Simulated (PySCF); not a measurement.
Broadened absorption spectrum of (EtZn-mu-OH)2

(EtZn-mu-OH)2, C₄H₁₂O₂Zn₂ (singlet state).
Geometry (PBE0-D3(BJ)/def2-SVP, Å), atoms numbered from 1 in this order:
```
atom  x, y, z in Å
Zn1    1.2493    0.3510   -0.8776
C2     3.0587    0.8391   -1.4691
C3     4.0973    0.9165   -0.3515
O4    -0.4393    1.1657   -0.3699
Zn5   -1.5189   -0.4245   -0.0680
C6    -3.3609   -0.9198    0.4047
C7    -3.7005   -0.7930    1.8884
O8     0.1954   -1.2379   -0.4857
H9     3.0052    1.8044   -2.0023
H10    3.3794    0.1027   -2.2271
H11    3.8311    1.6666    0.4115
H12    5.1005    1.1887   -0.7262
H13    4.2083   -0.0447    0.1773
H14   -0.7016    2.0869   -0.3822
H15   -3.5412   -1.9548    0.0649
H16   -4.0476   -0.2930   -0.1916
H17   -3.5611    0.2357    2.2601
H18   -4.7476   -1.0698    2.1069
H19   -3.0666   -1.4417    2.5158
H20    0.4224   -2.1638   -0.5793
```

Level of theory: TDDFT CAM-B3LYP/def2-SVPD, vertical, gas phase, core orbitals frozen in the response (PySCF).

Computed states:

```csv
state,E (eV),f
S1,5.76,0.344
S2,6.17,0.0034
S3,6.20,0.017
S4,6.34,0.0022
S5,6.38,0.053
S6,6.87,0.051
S7,6.95,0.0000
S8,7.12,0.0007
S9,7.19,0.032
S10,7.37,0.074
S11,7.44,0.0004
S12,7.60,0.0066
S13,7.73,0.017
S14,7.98,0.016
S15,8.07,0.0004
```

Each state is given a Gaussian of 0.3 eV full width at half maximum, with ε(max) = 2.175×10⁸ f / Δν̃ (Δν̃ the width in cm⁻¹). The cross-section is σ = 3.8235×10⁻²¹ ε cm², given in Mb (10⁻¹⁸ cm²). The width is an assumption, not a result. The curve ends short of the highest state used, and states not computed would add to its high-energy end.

**Question.** What does the envelope look like, and where are its maxima?

**Answer.** 
| λ (nm) | σ (Mb) |
| --- | --- |
| 165.9 | 21.01 |
| 168.9 | 30.84 |
| 171.8 | 24.20 |
| 174.8 | 14.92 |
| 177.7 | 15.53 |
| 180.7 | 17.89 |
| 183.6 | 11.66 |
| 186.5 | 5.97 |
| 189.5 | 9.50 |
| 192.4 | 18.09 |
| 195.4 | 21.74 |
| 198.3 | 17.69 |
| 201.3 | 11.66 |
| 204.2 | 10.90 |
| 207.2 | 25.83 |
| 210.1 | 62.23 |
| 213.1 | 105.10 |
| 216.0 | 117.46 |
| 218.9 | 91.27 |
| 221.9 | 49.40 |
| 224.8 | 19.92 |
| 227.8 | 5.77 |
| 230.7 | 1.34 |
| 233.7 | 0.23 |

Maxima: 215 nm (5.76 eV), ε about 31000, made up of S1 (100%); 195 nm (6.36 eV), ε about 5700, made up of S3 (13%) and S5 (82%); 180 nm (6.88 eV), ε about 4700, made up of S6 (96%); 169 nm (7.34 eV), ε about 8100, made up of S9 (18%) and S10 (80%) (ε in L mol⁻¹ cm⁻¹; maxima over ε = 5, shares over 10%).

**Question.** What would ε be at 5.76 eV, the highest of these maxima, with half the width (0.15 eV)?

**Answer.** About 61800 L mol⁻¹ cm⁻¹ against 31000, a factor of about 2.00; a lone state at its own centre would give exactly 2.

**Question.** On this curve, what absorbance would a 10⁻⁵ mol/L sample give at 193 nm over a 1 cm path?

**Answer.** 193 nm is 6.424 eV, where ε is about 5100 L mol⁻¹ cm⁻¹, so A = ε c l ≈ 0.051 (Beer–Lambert, with the gas-phase spectrum and the assumed width).

Timing: the TDDFT CAM-B3LYP/def2-SVPD run behind this (20 atoms in its input) took 1.8 min on 2 threads of AMD EPYC 7R43, with a peak memory of 1.9 GiB. The host was shared with other jobs.
